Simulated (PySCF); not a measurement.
**Calculated NMR parameters of CP(C)c1ccccc1**

| Quantity | Value |
| --- | --- |
| Formula | C8H11P |
| SMILES | CP(C)c1ccccc1 |
| InChI | InChI=1S/C8H11P/c1-9(2)8-6-4-3-5-7-8/h3-7H,1-2H3 |
| Point group of the computed structure | C1 |
| Carbon signals | 5 |
| Proton signals | 4 |

Bonds (- single, = double, # triple, : aromatic): C1-P2, P2-C3, P2-C4, C4:C5, C5:C6, C6:C7, C7:C8, C8:C9, C9:C4. C1 carries H10, H11, H12; C3 carries H13, H14, H15; C5 carries H16; C6 carries H17; C7 carries H18; C8 carries H19; C9 carries H20.

Level of theory: PBE0/pcSseg-1 with gauge-including orbitals, geometry: GFN2-xTB, in PySCF 2.14 (one averaged value for each set of equivalent atoms, non-relativistic, in vacuum, single conformer).

Referencing at the same level of theory: ¹H, ¹³C vs TMS; ³¹P against H3PO4.

| carbon | δC, type | δH (multiplicity) | HMBC from (2–3 bonds) | span of the C tensor (ppm) |
| --- | --- | --- | --- | --- |
| C1/C3 | 18.5, CH3 | 1.30 (m) | H10/H11/H12/H13/H14/H15 | 28 |
| C4 | 153.3, C | – | H17/H19, H16/H20, H10/H11/H12/H13/H14/H15 | 225 |
| C5/C9 | 134.4, CH | 7.53 (m) | H17/H19, H16/H20, H18 | 234 |
| C6/C8 | 133.6, CH | 7.60 (m) | H17/H19, H16/H20, H18 | 235 |
| C7 | 131.9, CH | 7.47 (m) | H17/H19, H16/H20 | 232 |

Other nuclei:
```
atoms  nucleus               environment  δ (ppm)  σ (ppm)
   P2      ³¹P  phosphorus bonded to 3 C    -61.5    379.9
```

δC 153.3: substituted aromatic carbon. δC 134.4, 133.6, 131.9: aromatic CH; the aromatic region. δC 18.5: methyl carbon bonded to P. δH 7.60, 7.53, 7.47: hydrogen on an aromatic CH; the ring current deshields protons in the ring plane. δH 1.30: hydrogen on a methyl carbon bonded to P.

Splittings by ³¹P in the carbon and heteronuclear signals aren't shown, as no couplings were computed. Shifts are as computed. Against solution values, carbons near 30 ppm lie about +3 ppm off and those near 130 ppm about +5 ppm. Of 1211 compounds with measured shifts, 218 miss one by over three times the rms of a fit or turn the order of signals round; such compounds aren't used in these exercises. Experimental scales use liquid or dissolved standards, which lie at an offset from isolated H3PO4. No couplings were computed; multiplicities are counted from neighbouring protons, with m where these are inequivalent, close in shift, in a saturated or five-membered ring or joined by F or P, and br s for small geminal =CH2 splittings.

Time and hardware: the PBE0/pcSseg-1 NMR shielding run behind this (20 atoms in its input) needed 51 s on one thread (processor not recorded).
